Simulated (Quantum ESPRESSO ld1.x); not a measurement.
Cf LXXVI, 23 electrons, occupied as [Ar] 3d5 (the NIST ground configuration). Method: Dirac Kohn-Sham, PBE, spin-unpolarised, spherical densities, point nucleus; open shells are shared between the two j in proportion to 2j + 1; computed with ld1.x of Quantum ESPRESSO 7.5.

Unscreened Slater integrals over Kohn-Sham orbitals (eV). Large and small components are both included. Empty in this configuration: 4p1/2, 4p3/2, 4s1/2.

\begin{tabular}{lr}
integral & value \\ \hline
F0(4p3/2,4p3/2) & 91.876 \\
F2(4p3/2,4p3/2) & 46.758 \\
F0(4p3/2,4p1/2) & 95.962 \\
G2(4p3/2,4p1/2) & 45.168 \\
F0(4p3/2,4s1/2) & 94.754 \\
G1(4p3/2,4s1/2) & 61.152 \\
F0(4p3/2,3d5/2) & 115.87 \\
F2(4p3/2,3d5/2) & 35.064 \\
G1(4p3/2,3d5/2) & 11.019 \\
G3(4p3/2,3d5/2) & 11.386 \\
F0(4p3/2,3d3/2) & 116.93 \\
F2(4p3/2,3d3/2) & 34.199 \\
G1(4p3/2,3d3/2) & 10.996 \\
G3(4p3/2,3d3/2) & 11.077 \\
F0(4p1/2,4p1/2) & 101.05 \\
F0(4p1/2,4s1/2) & 99.492 \\
G1(4p1/2,4s1/2) & 64.426 \\
F0(4p1/2,3d5/2) & 124.83 \\
G3(4p1/2,3d5/2) & 13.170 \\
F0(4p1/2,3d3/2) & 126.07 \\
G1(4p1/2,3d3/2) & 12.879 \\
F0(4s1/2,4s1/2) & 98.147 \\
F0(4s1/2,3d5/2) & 121.59 \\
G2(4s1/2,3d5/2) & 12.318 \\
F0(4s1/2,3d3/2) & 122.68 \\
G2(4s1/2,3d3/2) & 12.059 \\
F0(3d5/2,3d5/2) & 201.70 \\
F2(3d5/2,3d5/2) & 104.56 \\
F4(3d5/2,3d5/2) & 67.715 \\
F0(3d5/2,3d3/2) & 205.86 \\
F2(3d5/2,3d3/2) & 105.72 \\
G2(3d5/2,3d3/2) & 101.83 \\
G4(3d5/2,3d3/2) & 65.885 \\
F0(3d3/2,3d3/2) & 210.41 \\
F2(3d3/2,3d3/2) & 107.34 \\
\end{tabular}

The calculation behind this took 1.3 s on one thread (processor not recorded).
